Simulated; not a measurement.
In(NMe2Et)H3 (C4H14InN), relaxed as a singlet with RKS r2SCAN-D4/def2-SVP, starting from the GFN2-xTB geometry. Force threshold 0.02 eV/Å.

In the def2 sets In takes a core potential; there is no spin–orbit coupling.

Start:

```csv
atom,x (Å),y (Å),z (Å)
In1,-2.0020,0.7678,-0.2162
N2,0.1699,0.2056,0.3642
C3,0.7393,1.4000,0.9726
C4,0.1048,-0.8605,1.3515
C5,0.9807,-0.1749,-0.7935
C6,0.3474,-1.2747,-1.6310
H7,1.7831,1.2438,1.2733
H8,0.1497,1.6745,1.8484
H9,0.6882,2.2244,0.2578
H10,-0.3719,-1.7368,0.9141
H11,1.1018,-1.1299,1.7225
H12,-0.5132,-0.5258,2.1875
H13,1.0757,0.7193,-1.4182
H14,1.9877,-0.4763,-0.4623
H15,0.9081,-1.3911,-2.5554
H16,-0.6793,-0.9965,-1.8770
H17,0.3455,-2.2317,-1.1143
H18,-2.3916,1.6842,1.1549
H19,-2.7586,-0.7418,-0.3373
H20,-1.6654,1.6206,-1.6414
```

| step | energy (eV) | largest force component (eV/Å) | SCF passes |
| --- | --- | --- | --- |
| 1 | -11033.4544 | 0.675 | 19 |
| 2 | -11033.5757 | 0.298 | 19 |
| 3 | -11033.5910 | 0.161 | 20 |
| 4 (rejected) | -11033.5909 | 0.177 | 19 |
| 5 | -11033.5939 | 0.029 | 19 |
| 6 | -11033.5941 | 0.024 | 20 |
| 7 | -11033.5944 | 0.010 | 20 |
| 8 | -11033.5946 | 0.015 | 20 |

Force components are those of the run's own axes.

End:

```xyz
20

In   -2.0972    0.8463   -0.2221
N     0.1530    0.2181    0.3681
C     0.7553    1.4058    0.9874
C     0.0872   -0.8757    1.3445
C     0.9393   -0.1516   -0.8310
C     0.3948   -1.3336   -1.6121
H     1.7981    1.2032    1.3024
H     0.1647    1.7069    1.8636
H     0.7571    2.2366    0.2666
H    -0.4403   -1.7385    0.9173
H     1.1014   -1.1887    1.6643
H    -0.4737   -0.5369    2.2277
H     0.9578    0.7410   -1.4772
H     1.9873   -0.3488   -0.5179
H     0.9877   -1.4595   -2.5305
H    -0.6540   -1.1738   -1.9059
H     0.4566   -2.2775   -1.0499
H    -2.4102    1.7030    1.2642
H    -2.8058   -0.7332   -0.4164
H    -1.6593    1.7570   -1.6431
```

By distances, no bond broke or formed. The bond that changes most is In1–N2, from 2.32 to 2.41 Å (atoms count from 1).

The force fell under the threshold at step 7, but the optimiser went on. No frequencies were taken in this run, so the end may be a saddle point.

Hardware: 2 threads of AMD EPYC 7R13 on a shared host and a share (18 GiB) of an NVIDIA H100 80GB HBM3. Wall time 29 s, peak host memory 0.84 GiB.
